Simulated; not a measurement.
Reaction (substitution at a C–B bond): `CB1N=C1C` + `O[Si]O` → `CO[Si]O` + `CC1=NB1`

Program: an electronic-structure code. Geometries: PBE0-D4/def2-TZVP. ΔE: electronic, gas phase. CCSD(T)/CBS is the MP2 limit (def2-TZVPP, def2-QZVPP) plus CCSD(T) − MP2 in def2-TZVPP, frozen cores. This one scheme is used for every species. Functionals use def2-TZVPP. Each species was taken in one conformer, which may not be the lowest.

`CB1N=C1C`:

Cartesian coordinates in Å:
```
C -1.982 0.920 -0.227
B -0.513 0.455 -0.353
N 0.670 0.521 -1.154
C 0.744 -0.219 -0.082
C 1.842 -1.020 0.482
H -2.640 0.101 -0.536
H -2.249 1.158 0.805
H -2.204 1.780 -0.862
H 1.527 -2.063 0.573
H 2.067 -0.674 1.494
H 2.739 -0.958 -0.138
```

`O[Si]O`:

```xyz
5

O     0.748    1.050    0.728
Si    0.912   -0.386   -0.052
O    -0.672   -0.643   -0.484
H    -0.137    1.428    0.780
H    -0.851   -1.450   -0.972
```

`CO[Si]O`:

Cartesian coordinates in Å:
```
C -0.569 1.040 0.555
O 0.061 -0.165 0.181
Si 0.429 -0.570 -1.383
O 1.120 -2.040 -1.130
H -1.507 0.817 1.068
H -0.787 1.677 -0.310
H 0.080 1.593 1.239
H 1.172 -2.351 -0.220
```

`CC1=NB1`:

Cartesian coordinates in Å:
```
C -0.939 0.250 -0.666
C 0.272 -0.021 0.120
N 1.508 0.383 -0.002
B 1.234 -0.490 1.091
H -1.694 0.712 -0.024
H -0.727 0.904 -1.514
H -1.367 -0.691 -1.019
H 1.713 -1.047 2.015
```

Is it downhill or uphill in electronic energy at CCSD(T)/CBS, and by how much? (An estimate is asked.)

The program gave: Uphill: ΔE = +107.9 kJ/mol.

What do these levels give: PBE0-D4, BHLYP-D4, ωB97M-V, r2SCAN0, MP2/def2-SVP, HF/def2-QZVPP? (Estimate.)

Computed: PBE0-D4 108.6, BHLYP-D4 101.3, ωB97M-V 106.4, r2SCAN0 109.8, MP2/def2-SVP 101.1, HF/def2-QZVPP 94.8 kJ/mol.

Largest T1 diagnostic among the species: 0.015.

Leaving LDA and LC-ωPBE aside and taking each functional with its dispersion term where it has one, the values, not all of them listed here, spread over 11.8 kJ/mol, from BLYP-D4 to B97M-V. LDA lies +3.2 kJ/mol from PBE without D4. In def2-TZVPP, CCSD(T) changes the Hartree–Fock value by +10.6 kJ/mol (the triples alone add +0.2 kJ/mol) and MP2 changes it by +15.9 kJ/mol.

Wall-clock times of runs on species here (5 to 11 atoms): BLYP-D4/def2-TZVPP single point (4 runs), 0.55 to 1.7 s each; PBE0-D4/def2-TZVPP single point (4 runs), 0.6 to 2.2 s each; CCSD(T)/def2-SVP single point (4 runs), 0.4 to 4.4 s each; MP2/def2-QZVPP single point (3 runs), 11 to 20 s each; CCSD(T)/def2-TZVPP single point (4 runs), 3.7 s to 2.1 min each; CCSD(T)/def2-QZVPP single point, 2.1 min. They ran on 2 threads of AMD EPYC 7B13 or Intel Xeon 6975P-C (where recorded). Some hosts were shared, and the program was a development build.
